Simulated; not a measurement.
Reaction (substitution at a C–N bond): `C=C(N)NC` + `BO` → `BOC(=C)N` + CH₃NH₂

Gas-phase electronic energies from the program, PBE0-D4/def2-TZVP geometries. CCSD(T)/CBS adds triple-zeta CCSD(T) − MP2 to the extrapolated MP2 energy (def2 sets, frozen cores). This one scheme is used for every species. Functionals use def2-TZVPP. One conformer a species, not always the lowest.

(1) Is it downhill or uphill in electronic energy at CCSD(T)/CBS, and by how much? (Best estimate.)

(2) What do these levels give: PBE-D4, ωB97X-V, ωB97M-V, PBE, MP2/def2-TZVPP, SCS-MP2/def2-QZVPP? (Best estimate.)

Largest T1 diagnostic among the species: 0.014.

Answers

(1) Computed: Uphill: ΔE = +0.40 eV.

(2) The program gave: PBE-D4 0.37, ωB97X-V 0.39, ωB97M-V 0.40, PBE 0.35, MP2/def2-TZVPP 0.46, SCS-MP2/def2-QZVPP 0.43 eV.

In def2-TZVPP, CCSD(T) changes the Hartree–Fock value by +0.05 eV (the triples alone add +0.00 eV) and MP2 changes it by +0.12 eV.

Wall-clock times of runs on species here: CCSD(T)/def2-TZVPP single point (4 runs), 2.5 s to 2.2 min each. They ran on 2 to 4 threads of AMD EPYC 7B13 or Arm Neoverse V1 (where recorded). Some shared hosts; development build.
